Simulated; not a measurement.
Input:

Input:
```yaml
crystal:
  periodic: [false, false, false]
  atoms:
    - {symbol: C, position_ang: [-0.00000000, -0.00000000, -0.63472800]}
    - {symbol: C, position_ang: [0.00000000, 0.00000000, 0.63472800]}
basis:
  gaussian:
    orbitals: def2-SVPD
total_charge: -2
magnetization: {spin_polarized: false}
correlation: {method: ccsd_t, electrons: outside_noble_gas}
```

Task: Predict the final energy.

Result: -75.58555 Eh (CCSD(T)/def2-SVPD). The basis has 40 functions. Free C₂²⁻ is unstable to electron loss: the finite basis confines the extra electron, so this is the energy of the closed-shell dianion in this basis, not of a bound state.
